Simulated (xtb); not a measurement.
Cl₄F₂In₂, singlet, geometry from GFN2-xTB (such geometries of metal compounds can be far from the true shape); GFN2-xTB run with xtb 6.7.1.

Input for xtb:
```
$ xtb mol.xyz --gfn 2 --ohess --json

# file mol.xyz
8

In     1.75831238    -0.00995828    -0.01156671
In    -1.75831238     0.00995828     0.01156671
F      0.00783314     1.39007443    -0.00602062
Cl     2.46167576    -0.00458415     2.14435383
Cl     2.43314645    -0.02313790    -2.17655345
F     -0.00783314    -1.39007443     0.00602062
Cl    -2.43314645     0.02313790     2.17655345
Cl    -2.46167576     0.00458415    -2.14435383
```

What the program printed (banner, timings and long lists left out):

```
   ID    Z sym.   atoms
    1   49 In     1, 2
    2    9 F      3, 6
    3   17 Cl     4, 5, 7, 8

           -------------------------------------------------
          |                Calculation Setup                |
           -------------------------------------------------

molecular fragmentation (1/2 indicates fragments):
11111112
# atoms in fragment 1/2:     7     1
 fragment masses (1/2) :      373.99       35.45
CMA distance (Bohr)    :   6.754
constraining FC (au)   :  0.0500

           -------------------------------------------------
          |                 G F N 2 - x T B                 |
           -------------------------------------------------

          ...................................................
          :                      SETUP                      :
          :.................................................:
          :  # basis functions                  68          :
          :  # atomic orbitals                  62          :
          :  # shells                           22          :
          :  # electrons                        48          :
          :  max. iterations                   250          :
          :  Hamiltonian                  GFN2-xTB          :
          :  restarted?                      false          :
          :  GBSA solvation                  false          :
          :  PC potential                    false          :
          :  electronic temp.          300.0000000     K    :
          :  accuracy                    1.0000000          :
          :  -> integral cutoff          0.2500000E+02      :
          :  -> integral neglect         0.1000000E-07      :
          :  -> SCF convergence          0.1000000E-05 Eh   :
          :  -> wf. convergence          0.1000000E-03 e    :
          :  Broyden damping             0.4000000          :
          :  net charge                          0          :
          :  unpaired electrons                  0          :
          ...................................................

 iter      E             dE          RMSdq      gap      omega  full diag
   1    -30.4187258 -0.304187E+02  0.344E+01    3.03       0.0  T
   2    -30.4403883 -0.216625E-01  0.158E+01    3.42       1.0  T
   3    -30.4360254  0.436295E-02  0.853E+00    3.07       1.0  T
   4    -30.4448548 -0.882943E-02  0.892E-01    3.26       1.0  T
   5    -30.4448702 -0.153907E-04  0.286E-01    3.28       1.0  T
   6    -30.4448837 -0.135205E-04  0.762E-02    3.27       1.0  T
   7    -30.4448865 -0.277012E-05  0.210E-02    3.27       1.7  T
   8    -30.4448870 -0.487285E-06  0.139E-02    3.27       2.5  T
   9    -30.4448873 -0.306280E-06  0.128E-02    3.27       2.8  T
  10    -30.4448874 -0.980949E-07  0.124E-03    3.27      28.4  T
  11    -30.4448874 -0.760927E-09  0.340E-04    3.27     104.0  T
  12    -30.4448874 -0.332179E-11  0.194E-04    3.27     182.0  T

   *** convergence criteria satisfied after 12 iterations ***

         :::::::::::::::::::::::::::::::::::::::::::::::::::::
         ::                     SUMMARY                     ::
         :::::::::::::::::::::::::::::::::::::::::::::::::::::
         :: total energy             -30.431250338106 Eh    ::
         :: gradient norm              0.000010211165 Eh/a0 ::
         :: HOMO-LUMO gap              3.270856860793 eV    ::
         ::.................................................::
         :: SCC energy               -30.444860231389 Eh    ::
         :: -> isotropic ES            0.070202364010 Eh    ::
         :: -> anisotropic ES         -0.007820224222 Eh    ::
         :: -> anisotropic XC          0.001422706972 Eh    ::
         :: -> dispersion             -0.009935848918 Eh    ::
         :: repulsion energy           0.013609893283 Eh    ::
         :: add. restraining           0.000000000000 Eh    ::
         :: total charge              -0.000000000000 e     ::
         :::::::::::::::::::::::::::::::::::::::::::::::::::::

      -----------------------------------------------------------
     |                   =====================                   |
     |                        A N C O P T                        |
     |                   =====================                   |
     |               Approximate Normal Coordinate               |
     |                Rational Function Optimizer                |
      -----------------------------------------------------------
      -----------------------------------------------------------
     |                   =====================                   |
     |                        A N C O P T                        |
     |                   =====================                   |
     |               Approximate Normal Coordinate               |
     |                Rational Function Optimizer                |
      -----------------------------------------------------------

          ...................................................
          :                      SETUP                      :
          :.................................................:
          :   optimization level            normal          :
          :   max. optcycles                   200          :
          :   ANC micro-cycles                  20          :
          :   degrees of freedom                18          :
          :.................................................:
          :   RF solver                   davidson          :
          :   write xtbopt.log                true          :
          :   linear?                        false          :
          :   energy convergence         0.5000000E-05 Eh   :
          :   grad. convergence          0.1000000E-02 Eh/α :
          :   maxmium RF displ.          1.0000000          :
          :   Hlow (freq-cutoff)         0.1000000E-01      :
          :   Hmax (freq-cutoff)         5.0000000          :
          :   S6 in model hess.         20.0000000          :
[...]
 * total energy  :   -30.4312503 Eh     change       -0.1099210E-10 Eh
   *** GEOMETRY OPTIMIZATION CONVERGED AFTER 1 ITERATIONS ***
         :: total energy             -30.431250338117 Eh    ::
[...]

           -------------------------------------------------
          |               Frequency Printout                |
           -------------------------------------------------
 projected vibrational frequencies (cm⁻¹)
eigval :       -0.00    -0.00    -0.00     0.00     0.00     0.00
eigval :       11.82    19.88    44.84    51.47    60.83    63.64
eigval :       64.06    77.60    99.07   114.81   171.90   223.39
eigval :      229.36   239.08   285.39   287.11   349.64   354.89
 reduced masses (amu)
   1: 68.76   2: 62.64   3: 70.74   4: 53.74   5: 73.11   6: 70.18   7: 33.80   8: 35.45
   9: 45.98  10: 60.77  11: 78.44  12: 55.71  13: 54.14  14: 20.64  15: 87.76  16: 27.45
  17: 21.61  18: 36.69  19: 28.10  20: 29.14  21: 41.44  22: 42.89  23: 64.14  24: 65.03
 IR intensities (km·mol⁻¹)
   1:  0.00   2:  0.00   3:  0.00   4:  0.00   5:  0.00   6:  0.00   7:  0.87   8:  0.00
   9:  0.00  10:  0.00  11:  0.00  12: 11.95  13:  0.55  14:  0.00  15:  0.00  16: 25.72
  17:  0.00  18: 54.56  19:  0.00  20:239.99  21: 19.34  22:  0.00  23:  0.00  24: 56.16
 Raman intensities (Ä⁴*amu⁻¹)
   1:  0.00   2:  0.00   3:  0.00   4:  0.00   5:  0.00   6:  0.00   7:  0.00   8:  0.00
   9:  0.00  10:  0.00  11:  0.00  12:  0.00  13:  0.00  14:  0.00  15:  0.00  16:  0.00
  17:  0.00  18:  0.00  19:  0.00  20:  0.00  21:  0.00  22:  0.00  23:  0.00  24:  0.00
 output can be read by thermo (or use thermo option).
 writing <g98.out> molden fake output.
 recommended (thermochemical) frequency scaling factor: 1.0
           -------------------------------------------------
          |             Thermodynamic Functions             |
           -------------------------------------------------

d2h symmetry found (for desy threshold:  0.10E+00) used in thermo

          ...................................................
          :                      SETUP                      :
          :.................................................:
          :  # frequencies                          18      :
          :  # imaginary freq.                       0      :
          :  linear?                             false      :
          :  only rotor calc.                    false      :
          :  symmetry                              d2h      :
          :  rotational number                       4      :
          :  scaling factor                  1.0000000      :
          :  rotor cutoff                   50.0000000 cm⁻¹ :
          :  imag. cutoff                  -20.0000000 cm⁻¹ :
          :.................................................:

    mode    ω/cm⁻¹     T·S(HO)/kcal·mol⁻¹    T·S(FR)/kcal·mol⁻¹   T·S(vib)
   ------------------------------------------------------------------------
       1     11.82    -2.28950 (  0.31%)    -1.48355 ( 99.69%)    -1.48606
       2     19.88    -1.98147 (  2.44%)    -1.32958 ( 97.56%)    -1.34548
       3     44.84    -1.50050 ( 39.29%)    -1.08872 ( 60.71%)    -1.25049
       4     51.47    -1.41921 ( 52.90%)    -1.04790 ( 47.10%)    -1.24431
       5     60.83    -1.32087 ( 68.65%)    -0.99844 ( 31.35%)    -1.21980
       6     63.64    -1.29426 ( 72.41%)    -0.98503 ( 27.59%)    -1.20895
       7     64.06    -1.29043 ( 72.93%)    -0.98311 ( 27.07%)    -1.20723
       8     77.60    -1.17788 ( 85.30%)    -0.92629 ( 14.70%)    -1.14090
       9     99.07    -1.03532 ( 93.91%)    -0.85394 (  6.09%)    -1.02427
      10    114.81    -0.94989 ( 96.53%)    -0.81027 (  3.47%)    -0.94504
      11    171.90    -0.71993 ( 99.29%)    -0.69071 (  0.71%)    -0.71972
      12    223.39    -0.57587 ( 99.75%)    -0.61310 (  0.25%)    -0.57596
      13    229.36    -0.56170 ( 99.77%)    -0.60528 (  0.23%)    -0.56180
      14    239.08    -0.53956 ( 99.81%)    -0.59298 (  0.19%)    -0.53966
      15    285.39    -0.44756 ( 99.91%)    -0.54053 (  0.09%)    -0.44765
      16    287.11    -0.44452 ( 99.91%)    -0.53875 (  0.09%)    -0.44461
   ------------------------------------------------------------------------

   temp. (K)  partition function   enthalpy   heat capacity  entropy
                                   cal/mol     cal/K/mol   cal/K/mol   J/K/mol
 298.15  VIB  0.799E+08             7456.837     29.388     53.838
         ROT  0.986E+06              888.752      2.981     30.409
         INT  0.788E+14             8345.589     32.368     84.247
         TR   0.802E+28             1481.254      4.968     43.900
         TOT                        9826.8432    37.3366   128.1468   536.1661

       T/K    H(0)-H(T)+PV         H(T)/Eh          T*S/Eh         G(T)/Eh
   ------------------------------------------------------------------------
    298.15    0.156601E-01    0.219223E-01    0.608867E-01   -0.389644E-01
   ------------------------------------------------------------------------

         :::::::::::::::::::::::::::::::::::::::::::::::::::::
         ::                  THERMODYNAMIC                  ::
         :::::::::::::::::::::::::::::::::::::::::::::::::::::
         :: total free energy         -30.470214751112 Eh   ::
         ::.................................................::
         :: total energy              -30.431250338117 Eh   ::
         :: zero point energy           0.006262186420 Eh   ::
         :: G(RRHO) w/o ZPVE           -0.045226599416 Eh   ::
         :: G(RRHO) contrib.           -0.038964412996 Eh   ::
         :::::::::::::::::::::::::::::::::::::::::::::::::::::

optimized geometry written to: xtbopt.xyz

           -------------------------------------------------
          | TOTAL ENERGY              -30.431250338117 Eh   |
          | TOTAL ENTHALPY            -30.409328080310 Eh   |
          | TOTAL FREE ENERGY         -30.470214751112 Eh   |
          | GRADIENT NORM               0.000010019055 Eh/α |
          | HOMO-LUMO GAP               3.270861632962 eV   |
           -------------------------------------------------

normal termination of xtb
```
